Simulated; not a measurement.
C4H4F6O can be A, `FCC(F)(F)OC(F)C(F)F`, or B, `FC(F)C(F)COC(F)(F)F`.

Program: an electronic-structure code. Geometries: PBE0-D4/def2-TZVP. ΔE: electronic, gas phase. CCSD(T)/CBS is the MP2 limit (def2-TZVPP, def2-QZVPP) plus CCSD(T) − MP2 in def2-TZVPP, frozen cores. Functionals use def2-TZVPP. B3LYP here is the variant with VWN-RPA as its local correlation; programs differ in this. One conformer a species, not always the lowest.

A:

```xyz
15

F     1.185   -0.764    2.445
C     1.216   -1.577    1.349
C     0.121   -1.184    0.382
F    -1.096   -1.296    0.963
F     0.124   -2.059   -0.648
O     0.320    0.092   -0.054
C    -0.595    0.606   -0.967
F    -0.163    0.385   -2.232
C    -0.681    2.104   -0.710
F     0.497    2.693   -0.976
F    -1.616    2.630   -1.529
H     2.180   -1.478    0.845
H     1.048   -2.612    1.654
H    -1.583    0.151   -0.852
H    -0.957    2.309    0.330
```

B:

```xyz
15

F     1.558   -1.533   -1.626
C     0.896   -2.056   -0.569
F     1.764   -2.130    0.468
C    -0.271   -1.169   -0.174
F    -1.248   -1.311   -1.132
C     0.132    0.275   -0.047
O    -0.933    0.944    0.623
C    -0.812    2.274    0.723
F    -0.768    2.876   -0.472
F    -1.855    2.734    1.387
F     0.302    2.637    1.375
H     0.565   -3.064   -0.833
H    -0.672   -1.532    0.778
H     1.052    0.351    0.538
H     0.290    0.704   -1.038
```

(1) Which is lower in electronic energy at CCSD(T)/CBS, and by how much? (An estimate is asked.)

(2) Give E(B) − E(A) in kcal/mol with r2SCAN-D4, B3LYP-D4, ωB97M-V, CCSD(T)/def2-SVP, BLYP-D4, MP2/def2-TZVPP, PBE0-D4. (An estimate is asked.)

(3) Does the order hold for the free energy at 298.15 K (harmonic terms from PBE0-D4)? (Best estimate.)

Largest T1 diagnostic: 0.012.

## Answers

(1) The program gave: B, by 8.7 kcal/mol.

(2) The calculation gave: r2SCAN-D4 -9.1, B3LYP-D4 -7.9, ωB97M-V -9.0, CCSD(T)/def2-SVP -11.1, BLYP-D4 -6.9, MP2/def2-TZVPP -9.7, PBE0-D4 -9.3. None reverses the order clearly.

(3) The calculation gave: Yes: G(B) − G(A) = -8.6 kcal/mol, for one conformer each. Modes under 60 cm⁻¹, often nearly free rotors, make the harmonic entropy too high.

At CCSD(T), def2-SVP lies −2.4 kcal/mol from the extrapolated value and def2-TZVPP −0.5 kcal/mol. From PBE to PBE0 (25 % exact exchange), in def2-TZVPP and without D4, E(B) − E(A) moves by −1.0 kcal/mol.

Wall-clock times of runs on species here (15 atoms): BLYP-D4/def2-TZVPP single point (2 runs), 2.5 to 3.3 s each; B97M-V/def2-TZVPP single point (2 runs), 3.4 to 4.8 s each; PBE0-D4/def2-TZVPP single point (2 runs), 4.4 to 6 s each; MP2/def2-QZVPP single point (2 runs), 4.9 to 8 s each; PBE0-D4/def2-TZVP relaxation (2 runs), 14 to 17 s each; PBE0-D4/def2-TZVP vibrational analysis (2 runs), 1.8 to 1.9 min each. They ran on one NVIDIA H100 GPU, with 4 threads of AMD EPYC 7R13. The hosts and some GPUs were shared with other jobs. The program was a development build.
